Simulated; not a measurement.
H2GeS, SMILES `[SH][GeH]` (lower singlet) (charge 0, multiplicity 1). This singlet lies 1.67 eV below the relaxed triplet at the level frozen-core CCSD(T)/cc-pVTZ.

Cartesian coordinates (Å):
```xyz
4

S     -0.8413    -0.3994     0.5112
Ge     0.8254     0.4875    -0.6417
H     -1.8332     0.0731    -0.2641
H      1.8490    -0.1611     0.3946
```
Charge 0, multiplicity 1.

Task: Give the natural occupations of the active orbitals, the CASSCF energy and the corrected energy for frozen-core SC-NEVPT2@CASSCF(2e,2o)/cc-pVTZ // PBE0-D3(BJ)/def2-TZVP.

Result: 
```
Property                    Result
-------------------  -------------
natural occupations     1.94, 0.06
CASSCF energy        -2474.1404 Ha
corrected energy     -2474.4735 Ha
```
